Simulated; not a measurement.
Question: The mean radii <r> (bohr) of the occupied orbitals of an atom or ion are listed with their occupations. Method: scalar-relativistic Kohn-Sham, r2SCAN, spin-unpolarised, spherical densities, finite nucleus; meta-GGA in the generalised Kohn-Sham scheme; Fermi nuclear charge, rms radius of each element as measured or else 0.836 A^(1/3) + 0.57 fm; computed with a radial shooting solver on a logarithmic mesh with Libxc functionals.

orbital  occ.      <r>
1s          2  0.01220
2s          2  0.05114
2p          6  0.04873
3s          2   0.1321
3p          6   0.1381
3d         10   0.1263
4s          2   0.2840
4p          6   0.3089
4d         10   0.3195
4f         14   0.3101
5s          2   0.5799
5p          6   0.6560
5d         10   0.7584
6s          2    1.284
6p          6    1.628
5f         11    1.155
7p          1    6.135
6d          1    3.755

Name the element and its charge.

Answer: Z = 99, einsteinium, charge 0: Es in [Rn] 5f11 6d1 7p1. The 1s radius gives Z: for a bare nucleus <r> = (2 gamma + 1)/(2Z) with gamma = sqrt(1 - (Z/c)^2), 0.01203 bohr for Z = 99, and screening makes it slightly larger (0.01220 here). The occupations add up to 99, and the charge is Z minus that.

Time and hardware: the run behind this took 0.25 s of wall time on one thread (processor not recorded).
